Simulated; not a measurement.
U2+, configuration [Rn] 5f4. Calculated with a radial shooting solver on a logarithmic mesh with Libxc functionals: scalar-relativistic Kohn-Sham, SCAN, spin-polarised, spherical densities, finite nucleus; open shells are filled with parallel spins first (spin-orbit coupling, left out, can overturn this in heavy ions); meta-GGA in the generalised Kohn-Sham scheme; Fermi nuclear charge, rms radius 5.8571 fm.

Normalised radial functions P(r) = r R(r), r in bohr:

```
   r/bohr * 6s down (the largest magnitude, 0.925, reaches the edge; | marks zero)
 0.002377                             |  *
 0.003195                             |  *
 0.004296                             |   *
 0.005776                             |   *
 0.007765                             |  *
  0.01044                             | *
  0.01392                             |*
  0.01872                           * |
  0.02517                         *   |
  0.03384                        *    |
   0.0455                        *    |
  0.06117                            *|
  0.08224                             |    *
   0.1097                             |       *
   0.1475                             |  *
   0.1983                      *      |
   0.2666                   *         |
   0.3584                             *
   0.4819                             |             *
   0.6479                             |           *
   0.8641                     *       |
    1.162   *                         |
    1.562  *                          |
      2.1             *               |
    2.823                       *     |
    3.796                            *|
    5.103                             *
```

6s down: eigenvalue -57.775 eV, 5 radial nodes at r = 0.0154, 0.0632, 0.163, 0.358, 0.781 bohr, <r> = 1.50 bohr, 90 % of the charge inside 2.15 bohr.

The calculation behind this took 0.33 s of wall time on one thread (processor not recorded).
